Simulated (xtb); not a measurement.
Intended: F₄Nb, charge +1, singlet, at a GFN2-xTB geometry (such geometries of metal compounds can be far from the true shape) (the multiplicity is a formal guess), atoms displaced at random by about 0.06 Å a coordinate, xtb with GFN2-xTB.

The xtb input:
```
$ xtb mol.xyz --gfn 2 --chrg 1 --uhf 0 --opt --iterations 3 --json

# file mol.xyz
5

Nb    -0.05415581    -0.00627842     0.07051145
F      1.17056083     0.81390297    -0.99007496
F      0.89592584    -1.14657022     1.16932167
F     -1.04003435    -0.90107694    -0.97653376
F     -0.87514975     1.12657853     0.89804293
```

The log (banner, timings and long lists left out):

```
          :  Broyden damping             0.4000000          :
          :  net charge                          1          :
          :  unpaired electrons                  0          :
          ...................................................

 iter      E             dE          RMSdq      gap      omega  full diag
   1      9.0670115  0.906701E+01  0.431E+01    1.58       0.0  T
   2    -11.0893494 -0.201564E+02  0.323E+01   42.86       1.0  T
   3    -13.9740311 -0.288468E+01  0.231E+01   19.91       1.0  T

   *** convergence criteria cannot be satisfied within 3 iterations ***

         #    Occupation            Energy/Eh            Energy/eV
      -------------------------------------------------------------
         1        2.0000           -1.1843156             -32.2269
       ...           ...                  ...                  ...
        10        2.0000           -0.8925725             -24.2881
        11        2.0000           -0.8678904             -23.6165
        12        2.0000           -0.8670698             -23.5942
        13        2.0000           -0.8668289             -23.5876
        14        2.0000           -0.8483549             -23.0849
        15        2.0000           -0.8475388             -23.0627
ERROR STOP

Error termination. Backtrace:
        16        2.0000           -0.8473413             -23.0573 (HOMO)
        17                         -0.1157749              -3.1504 (LUMO)
        18                         -0.1096015              -2.9824
        19                         -0.0145046              -0.3947
        20                         -0.0058588              -0.1594
        21                          0.0022067               0.0600
       ...                                ...                  ...
        25                          0.7803900              21.2355
      -------------------------------------------------------------
                  HL-Gap            0.7315664 Eh           19.9069 eV
             Fermi-level           -0.4815581 Eh          -13.1039 eV

########################################################################
[ERROR] Program stopped due to fatal error
-3- Single point calculation terminated
-2- xtb_calculator_singlepoint: Electronic structure method terminated
-1- scf: Self consistent charge iterator did not converge
########################################################################

abnormal termination of xtb
```

Question: Diagnose this run.

Answer: --iterations 3 is too few SCF cycles. The run doesn't converge: `-1- scf: Self consistent charge iterator did not converge`. Mend: leave the default.
```diff
-$ xtb mol.xyz --gfn 2 --chrg 1 --uhf 0 --opt --iterations 3 --json
+$ xtb mol.xyz --gfn 2 --chrg 1 --uhf 0 --opt --json
```
The mended run converges to -20.38080 Eh.
